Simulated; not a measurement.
Start from `[OH][In]([Cl])[O][SiH3]` and change one element to get `OB(Cl)O[SiH3]`.

PBE0-D4/def2-TZVP geometries, multiplicity 1. Each molecule was computed in one conformer, which needn't be the lowest.

Elements past krypton have def2 core potentials.

| property | `[OH][In]([Cl])[O][SiH3]` |
| --- | --- |
| HOMO energy (B3LYP/def2-TZVPP) / eV | -8.50 |
| zero-point energy (PBE0-D4/def2-TZVP) / kJ/mol | 113.5 |
| HOMO energy (ωB97M-V/def2-TZVPP) / eV | -11.04 |
| LUMO energy (B3LYP/def2-TZVPP) / eV | -2.79 |
| HOMO–LUMO gap (ωB97M-V/def2-TZVPP) / eV | 10.51 |
| HOMO–LUMO gap (B3LYP/def2-TZVPP) / eV | 5.72 |

(1) Give the same properties after the change, and the shifts. (An estimate is asked.)

Results:

(1) Computed: 
```csv
property,`OB(Cl)O[SiH3]`,shift
HOMO energy (B3LYP/def2-TZVPP) / eV,-8.81,-0.31
zero-point energy (PBE0-D4/def2-TZVP) / kJ/mol,133.5,20.0
HOMO energy (ωB97M-V/def2-TZVPP) / eV,-11.43,-0.39
LUMO energy (B3LYP/def2-TZVPP) / eV,-0.23,2.56
HOMO–LUMO gap (ωB97M-V/def2-TZVPP) / eV,13.03,2.52
HOMO–LUMO gap (B3LYP/def2-TZVPP) / eV,8.58,2.86
```

With PBE0 the HOMO falls by 0.39 eV and the LUMO rises by 2.48 eV, so the gap widens by about 2.87 eV. PBE moves the HOMO by -0.36 eV and ωB97M-V by -0.39 eV.

B3LYP here is the variant with VWN-RPA as its local correlation; programs differ in this.

Wall times of runs on species here (9 atoms): PBE0-D4/def2-TZVPP single point (2 runs), 1.9 to 6.5 s each; B97M-V/def2-TZVPP single point (2 runs), 4.5 to 17 s each; PBE0-D4/def2-TZVP relaxation (2 runs), 22 s to 3.7 min each; PBE0-D4/def2-TZVP vibrational analysis (2 runs), 87 s to 4.5 min each. They ran on 4 threads of Arm Neoverse N1 or Intel Xeon Platinum 8375C. The hosts were shared, and the program was a development build.
